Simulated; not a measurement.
`COCCO` + `C[SiH2]N` → `C[SiH2]NCO` + `COC`  (substitution at a C–C bond)

Gas-phase electronic energies from the program, PBE0-D4/def2-TZVP geometries. CBS: MP2 limit from def2 TZ/QZ plus the TZ coupled-cluster correction, frozen cores. DFT in def2-TZVPP. B3LYP here is the variant with VWN-RPA as its local correlation; programs differ in this. Each species was taken in one conformer, which may not be the lowest.

```json
{"level": "PBE-D4", "ΔE (kJ/mol)": "21.3", "difference from CCSD(T)/CBS": "-7.4"}
{"level": "r2SCAN-D4", "ΔE (kJ/mol)": "25.6", "difference from CCSD(T)/CBS": "-3.1"}
{"level": "PBE0-D4", "ΔE (kJ/mol)": "23.8", "difference from CCSD(T)/CBS": "-4.9"}
{"level": "B3LYP-D4", "ΔE (kJ/mol)": "22.0", "difference from CCSD(T)/CBS": "-6.7"}
{"level": "ωB97X-V", "ΔE (kJ/mol)": "25.5", "difference from CCSD(T)/CBS": "-3.2"}
{"level": "ωB97M-V", "ΔE (kJ/mol)": "27.0", "difference from CCSD(T)/CBS": "-1.7"}
{"level": "B2PLYP", "ΔE (kJ/mol)": "25.3", "difference from CCSD(T)/CBS": "-3.4"}
{"level": "PBE", "ΔE (kJ/mol)": "22.3", "difference from CCSD(T)/CBS": "-6.4"}
{"level": "r2SCAN", "ΔE (kJ/mol)": "25.9", "difference from CCSD(T)/CBS": "-2.8"}
{"level": "PBE0", "ΔE (kJ/mol)": "24.8", "difference from CCSD(T)/CBS": "-3.9"}
{"level": "B3LYP", "ΔE (kJ/mol)": "23.5", "difference from CCSD(T)/CBS": "-5.2"}
{"level": "HF/def2-TZVPP", "ΔE (kJ/mol)": "26.0", "difference from CCSD(T)/CBS": "-2.7"}
{"level": "MP2/def2-TZVPP", "ΔE (kJ/mol)": "27.7", "difference from CCSD(T)/CBS": "-1.0"}
{"level": "SCS-MP2/def2-TZVPP", "ΔE (kJ/mol)": "26.3", "difference from CCSD(T)/CBS": "-2.4"}
{"level": "CCSD/def2-TZVPP", "ΔE (kJ/mol)": "27.3", "difference from CCSD(T)/CBS": "-1.4"}
{"level": "CCSD(T)/def2-TZVPP", "ΔE (kJ/mol)": "26.7", "difference from CCSD(T)/CBS": "-2.0"}
{"level": "HF/def2-QZVPP", "ΔE (kJ/mol)": "26.1", "difference from CCSD(T)/CBS": "-2.6"}
{"level": "MP2/def2-QZVPP", "ΔE (kJ/mol)": "28.9", "difference from CCSD(T)/CBS": "0.2"}
{"level": "SCS-MP2/def2-QZVPP", "ΔE (kJ/mol)": "27.6", "difference from CCSD(T)/CBS": "-1.1"}
{"level": "HF/CBS(def2)", "ΔE (kJ/mol)": "26.1", "difference from CCSD(T)/CBS": "-2.6"}
{"level": "MP2/CBS(def2)", "ΔE (kJ/mol)": "29.7", "difference from CCSD(T)/CBS": "1.0"}
{"level": "CCSD/CBS(def2)", "ΔE (kJ/mol)": "29.3", "difference from CCSD(T)/CBS": "0.6"}
{"level": "CCSD(T)/CBS", "ΔE (kJ/mol)": "28.7", "difference from CCSD(T)/CBS": "0"}
```

Largest T1 diagnostic among the species: 0.011.

CCSD(T)/CBS has its own doubt, a few kJ/mol and more with outer-core shells, so smaller differences from it don't rank the levels.

Wall-clock times of runs on species here (9 to 14 atoms): PBE-D4/def2-TZVPP single point (4 runs), 1.1 to 3.6 s each on 2 to 4 threads; r2SCAN-D4/def2-TZVPP single point (4 runs), 2 to 6 s each on 2 to 4 threads; wB97X-V/def2-TZVPP single point (4 runs), 3 to 9.5 s each on 2 to 4 threads; wB97M-V/def2-TZVPP single point (4 runs), 3.9 to 15 s each on 2 to 4 threads; MP2/def2-QZVPP single point (4 runs), 7 to 20 s each on 2 to 4 threads, plus one NVIDIA H100 GPU for one of the runs; PBE0-D4/def2-TZVP vibrational analysis (2 runs), 36 to 96 s each on 2 to 4 threads. They ran on various AMD EPYC, Arm Neoverse and Intel Xeon processors (where recorded). Some hosts and some GPUs were shared with other jobs. The program was a development build.
